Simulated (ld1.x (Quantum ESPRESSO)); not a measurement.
## Cutoff test, Po, TM semilocal

```
Element                 : polonium (Po)
Generator               : ld1.x (Quantum ESPRESSO) 7.5
Type                    : norm-conserving Troullier–Martins (semilocal form)
Functional              : PBE
Relativity              : scalar-relativistic
Frozen core             : [Xe] 4f14
Valence charge          : 16
Reference configuration : 5d10 6s2 6p4
Partial waves           : 6p (bound): rc 2.05 bohr; 5d (bound): rc 1.40 bohr; 6s (bound): rc 1.35 bohr
Local potential         : the s channel
Core correction         : Bessel-smoothed model core, default radius (core density twice the valence density)
```

The pseudo-atom Hamiltonian at the reference potential is diagonalised in spherical Bessel functions j_l(qr) that vanish at 20 bohr, with q² up to the cutoff. All-electron valence levels (Ry): 6p -0.4132, 5d -2.4423, 6s -1.2430.

Task: How do the lowest levels (Ry) of each channel move with the cutoff, and are there ghosts?

Result:

| cutoff (Ry) | p #1 | p #2 | d #1 | d #2 | s #1 | s #2 | Σ f·Δε (mRy) |
| --- | --- | --- | --- | --- | --- | --- | --- |
| 8 | -0.4003 | 0.0243 | -0.3743 | 0.0634 | -1.0210 | -0.0318 | 21176.2 |
| 21 | -0.4119 | 0.0236 | -1.8021 | 0.0564 | -1.0974 | -0.0370 | 6698.4 |
| 45 | -0.4131 | 0.0235 | -2.4240 | 0.0541 | -1.2240 | -0.0494 | 221.1 |
| 80 | -0.4132 | 0.0235 | -2.4420 | 0.0540 | -1.2280 | -0.0659 | 33.5 |
| 140 | -0.4132 | 0.0235 | -2.4423 | 0.0540 | -1.2406 | -0.0881 | 4.6 |
| 260 | -0.4132 | 0.0235 | -2.4423 | 0.0540 | -1.2428 | -0.0898 | 0.3 |
| 400 | -0.4132 | 0.0235 | -2.4423 | 0.0540 | -1.2429 | -0.0899 | 0.0 |

Result: no extra level below or beside the all-electron valence levels (p, d, s tested); the semilocal form is local in each channel, so this says nothing of the separable form that plane-wave codes build from it; 10 mRy is reached at 120 Ry and 1 mRy at 200 Ry.

Run time: the run behind this took 1.7 s on one thread (processor not recorded).
